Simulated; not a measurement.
## adamantane-like cage (HGe)3(isopropylGe)O6 (charge 0, multiplicity 1)

Computed with CAM-B3LYP-D3(BJ)/def2-SVP // PBE0-D3(BJ)/def2-SVP.

```
Item                                            Value
-------------  --------------------------------------
HOMO                                         -9.74 eV
dipole moment                                  1.46 D
LUMO                                          1.09 eV
HOMO–LUMO gap                                10.83 eV
total energy                            -8878.8473 Ha
cost           about 60 core-seconds (a rough figure)
```

Bonded distances (Å): Ge1–O5 1.788, Ge1–O6 1.790, Ge1–O7 1.788, Ge1–C14 1.929, Ge2–O5 1.776, Ge2–O9 1.780, Ge2–O10 1.780, Ge2–H11 1.518, Ge3–O6 1.775, Ge3–O8 1.780, Ge3–O10 1.781, Ge3–H12 1.518, Ge4–O7 1.776, Ge4–O8 1.780, Ge4–O9 1.780, Ge4–H13 1.518, C14–C15 1.526, C14–C16 1.526, C14–H17 1.104, C15–H18 1.102, C15–H19 1.101, C15–H20 1.100, C16–H21 1.101, C16–H22 1.100, C16–H23 1.102. Angles (°): O5–Ge1–O6 104.9, O5–Ge1–O7 105.2, O5–Ge1–C14 114.3, O6–Ge1–O7 105.0, O6–Ge1–C14 112.2, O7–Ge1–C14 114.3, O5–Ge2–O9 105.8, O5–Ge2–O10 105.9, O5–Ge2–H11 113.2, O9–Ge2–O10 105.6, O9–Ge2–H11 112.8, O10–Ge2–H11 112.8, O6–Ge3–O8 105.8, O6–Ge3–O10 105.8, O6–Ge3–H12 113.4, O8–Ge3–O10 105.6, O8–Ge3–H12 112.8, O10–Ge3–H12 112.8, O7–Ge4–O8 105.9, O7–Ge4–O9 105.8, O7–Ge4–H13 113.2, O8–Ge4–O9 105.6, O8–Ge4–H13 112.8, O9–Ge4–H13 112.8, Ge1–O5–Ge2 117.1, Ge1–O6–Ge3 117.2, Ge1–O7–Ge4 117.1, Ge3–O8–Ge4 116.4, Ge2–O9–Ge4 116.5, Ge2–O10–Ge3 116.4, Ge1–C14–C15 109.6, Ge1–C14–C16 109.6, Ge1–C14–H17 104.8, C15–C14–C16 113.4, C15–C14–H17 109.5, C16–C14–H17 109.5, C14–C15–H18 110.3, C14–C15–H19 111.1, C14–C15–H20 111.9, H18–C15–H19 107.6, H18–C15–H20 108.0, H19–C15–H20 107.8, C14–C16–H21 111.1, C14–C16–H22 111.9, C14–C16–H23 110.3, H21–C16–H22 107.8, H21–C16–H23 107.6, H22–C16–H23 108.0.
Charge 0, spin multiplicity 1.
